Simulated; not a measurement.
Bk43+, 54 electrons, occupied as [Kr] 4d10 4f8.

Method: scalar-relativistic Kohn-Sham, SCAN, spin-polarised, spherical densities, finite nucleus; open shells are filled with parallel spins first (spin-orbit coupling, left out, can overturn this in heavy ions); meta-GGA in the generalised Kohn-Sham scheme; Fermi nuclear charge, rms radius 5.82 fm (estimated from 0.836 A^(1/3) + 0.57 fm); computed with a radial shooting solver on a logarithmic mesh with Libxc functionals.

Energy parts (hartree):
part                       energy
total                 -30959.4007
kinetic                37435.9541
electron-nucleus      -75631.5491
Hartree                 7686.6776
exchange-correlation    -450.4833

Orbitals (lengths in bohr, moments of r in powers of bohr; <r^-3> diverges for s and p1/2; r(max) is where P^2 peaks):
| orbital | occ. | eigenvalue (hartree) | <r^-3> | <1/r> | r(max) | <r> |
|---|---|---|---|---|---|---|
| 1s down | 1 | -4922.743 | - | 135.3 | 0.007358 | 0.01260 |
| 1s up | 1 | -4922.742 | - | 135.3 | 0.007358 | 0.01260 |
| 2s up | 1 | -992.8570 | - | 31.96 | 0.04440 | 0.05281 |
| 2s down | 1 | -992.8305 | - | 31.97 | 0.04440 | 0.05280 |
| 2p up | 3 | -820.6972 | 59770 | 25.87 | 0.03856 | 0.04997 |
| 2p down | 3 | -820.6725 | 59780 | 25.87 | 0.03856 | 0.04997 |
| 3s up | 1 | -302.2266 | - | 11.76 | 0.1259 | 0.1360 |
| 3s down | 1 | -301.8685 | - | 11.78 | 0.1259 | 0.1358 |
| 3p up | 3 | -254.7401 | 14940 | 10.07 | 0.1299 | 0.1413 |
| 3p down | 3 | -254.3215 | 14990 | 10.09 | 0.1298 | 0.1411 |
| 3d up | 5 | -216.9529 | 1574 | 9.271 | 0.1066 | 0.1288 |
| 3d down | 5 | -216.5954 | 1580 | 9.283 | 0.1065 | 0.1286 |
| 4s up | 1 | -122.0579 | - | 5.321 | 0.2757 | 0.2850 |
| 4s down | 1 | -121.4137 | - | 5.305 | 0.2758 | 0.2855 |
| 4p up | 3 | -105.7960 | 4444 | 4.679 | 0.2947 | 0.3049 |
| 4p down | 3 | -105.2028 | 4410 | 4.663 | 0.2950 | 0.3055 |
| 4d up | 5 | -90.98383 | 449.9 | 4.289 | 0.2938 | 0.3089 |
| 4d down | 5 | -90.37676 | 445.8 | 4.273 | 0.2942 | 0.3098 |
| 4f up | 7 | -76.68195 | 108.7 | 4.002 | 0.2462 | 0.2896 |
| 4f down | 1 | -75.95292 | 108.1 | 3.991 | 0.2465 | 0.2907 |

The highest occupied level is 4f down at -2066.8 eV. The electron density at the nucleus is 1.052e+07 e/bohr^3 (large components only). The density falls to 0.001 e/bohr^3 at r = 0.93 bohr. For comparison, the ionisation energy in NIST's Atomic Spectra Database is 2050 eV (theoretical). In exact Kohn-Sham theory the highest level is minus the ionisation energy, but local and semilocal functionals leave it too shallow, through self-interaction and a potential that decays too fast; potentials with the right tail come closer.

Time and hardware: the run behind this needed 0.21 s of wall time on one thread (processor not recorded).
